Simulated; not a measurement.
Z-matrix (Å, degrees):
```
C
Se 1 1.952
H 1 1.087 2 110.0
H 1 1.088 2 106.3 3 -118.9
H 1 1.087 2 110.0 3 122.1
B 2 1.932 1 98.2 3 -59.8
F 6 1.319 2 119.8 1 -179.9
F 6 1.321 2 122.2 1 0.1
```

Charge 0, multiplicity 1.

Task: List the PBE0/def2-TZVPP orbital energies in eV. (Best estimate.)

Result: Computed: Occupied: -12361.78, -1584.58, -1421.61, -1421.58, -1421.54, -674.68, -674.60, -279.23, -215.00, -187.86, -158.58, -158.46, -158.35, -58.57, -58.56, -58.45, -58.35, -58.34, -34.79, -34.01, -21.60, -18.39, -16.36, -15.28, -14.09, -14.05, -12.62, -12.46, -12.30, -12.07, -10.43, -9.10, -7.29. Lowest empty: 0.00, 0.11, 0.80, 2.26, 2.43, 3.01, 3.17, 3.44.
